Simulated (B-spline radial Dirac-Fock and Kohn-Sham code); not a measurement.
# Form factor and incoherent scattering function of Es⁹⁰⁺

System: einsteinium as Es⁹⁰⁺, [He] 2s2 2p5.

Calculated with a radial B-spline solver, using Dirac-Fock orbitals of the configuration average with a finite nucleus. f₀ is the Fourier transform of the spherical electron density, S the Waller-Hartree incoherent function, and s = sin θ/λ.

| s (Å⁻¹) | f₀ | S |
| --- | --- | --- |
| 0 | 9.000 | 0.000 |
| 0.06 | 8.999 | 0.001 |
| 0.08 | 8.999 | 0.001 |
| 0.09 | 8.999 | 0.001 |
| 0.11 | 8.998 | 0.002 |
| 0.14 | 8.997 | 0.004 |
| 0.17 | 8.996 | 0.005 |
| 0.2 | 8.994 | 0.007 |
| 0.24 | 8.992 | 0.010 |
| 0.3 | 8.987 | 0.016 |
| 0.36 | 8.981 | 0.024 |
| 0.44 | 8.972 | 0.035 |
| 0.54 | 8.957 | 0.053 |
| 0.65 | 8.938 | 0.076 |
| 0.79 | 8.909 | 0.112 |
| 0.97 | 8.864 | 0.169 |
| 1.18 | 8.799 | 0.248 |
| 1.43 | 8.708 | 0.360 |
| 1.74 | 8.572 | 0.525 |
| 2.12 | 8.375 | 0.761 |
| 2.58 | 8.097 | 1.090 |
| 3.14 | 7.710 | 1.538 |
| 3.82 | 7.186 | 2.127 |

f₀ starts at the number of electrons, 9. The sum of ⟨r²⟩ over the electrons is 0.01988 bohr².
